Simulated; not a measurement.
The gradient vanishes at this geometry of SiHCl3.

```xyz
5

Si     0.0046    -0.0109     0.1115
Cl    -1.1947    -1.4561    -0.6575
Cl    -0.7468     1.8151    -0.3567
Cl     1.8716    -0.1954    -0.6621
H      0.0652    -0.1528     1.5647
```
Charge 0, spin multiplicity 1.

Question: Minimum or saddle, according to frozen-core MP2/def2-TZVP, restricted?

Answer: Minimum. Modes (cm⁻¹): 176, 176, 255, 503, 616, 616, 824, 824, 2373.
